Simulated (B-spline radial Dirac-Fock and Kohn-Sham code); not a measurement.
Method: independent-particle radiative and Coulomb Auger rates from relativistic LDA hole-state orbitals, with Dirac-Fock energies. Computed with an atomic code on a B-spline grid. Free neutral atoms.

Q: Order these holes by fluorescence yield, smallest first.
A. Ta L3 (2p3/2)
B. Zn L3 (2p3/2)
C. Mt K (1s)
D. Nb M4 (3d3/2)
E. Dy M4 (3d3/2)

A: D (0.000261), E (0.00660), B (0.0108), A (0.250), C (0.983).
